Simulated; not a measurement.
Ionisation ladder of beryllium, from Be I to Be IV. Each ion is in the ground configuration listed by NIST, and IE = E(next ion) - E(this ion), with E = 0 for the bare nucleus. Calculated with a radial shooting solver on a logarithmic mesh with Libxc functionals: scalar-relativistic Kohn-Sham, PBE, spin-unpolarised, spherical densities, point nucleus.

| species | configuration | E (hartree) | IE, Delta-SCF (eV) | -e(HOMO) (eV) | HOMO | <r> HOMO (bohr) | IE, NIST (eV) | kind | error (eV) |
|---|---|---|---|---|---|---|---|---|---|
| Be I | [He] 2s2 | -14.63287 | 9.551 | 5.610 | 2s | 2.60 | 9.323 | exp. | +0.228 |
| Be II | [He] 2s1 | -14.28190 | 17.948 | 13.700 | 2s | 2.29 | 18.211 | exp. | -0.263 |
| Be III | [He] | -13.62232 | 158.78 | 132.28 | 1s | 0.417 | 153.90 | theory | +4.9 |
| Be IV | 1s1 | -7.78743 | 211.91 | 185.92 | 1s | 0.383 | 217.72 | theory | -5.8 |

Reference values: NIST Atomic Spectra Database (exp. = measured, semi-emp. = semi-empirical, theory = theoretical value adopted there). The ionisation energy per charge of the ion left behind rises most, in proportion, at Be III ([He]), from 8.974 to 52.925 eV. Spin polarisation and multiplet splitting are left out, so open shells lie too high by an amount that depends on their filling.

Beside tabulated values, note that spin-unpolarised runs miss the spin-polarisation part of the exchange energy of open shells.

Run times: 4 timed runs behind this took 0.04 to 5.4 s of wall time each, on one thread (processor not recorded).
